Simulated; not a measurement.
The numbers below are computed, except where a source is named.
Coulomb parameter of the 5f shell of the americium ion Am+ in the model configuration [Rn] 5f7 7s1, as a second difference U = [E(n + 0.5) + E(n - 0.5) - 2 E(n)] / (0.5)^2 with all orbitals relaxed. "Bare": the charge of the atom changes with n. "Screened": the 7s shell takes up the change at fixed total charge, which measures U(5f,5f) + U(7s,7s) - 2 U(5f,7s). Code: a radial shooting solver on a logarithmic mesh with Libxc functionals. Model: scalar-relativistic Kohn-Sham, PBEsol, spin-unpolarised, spherical densities, finite nucleus; Fermi nuclear charge, rms radius 5.9048 fm. Estimate both.

Answer. U(bare) = 11.262 eV, U(screened by 7s) = 3.098 eV, against the Slater integral F0(5f,5f) = 18.700 eV with frozen orbitals.

Cost: 5 timed runs behind this took 0.24 to 0.26 s of wall time each (median 0.25 s), on one thread (processor not recorded).
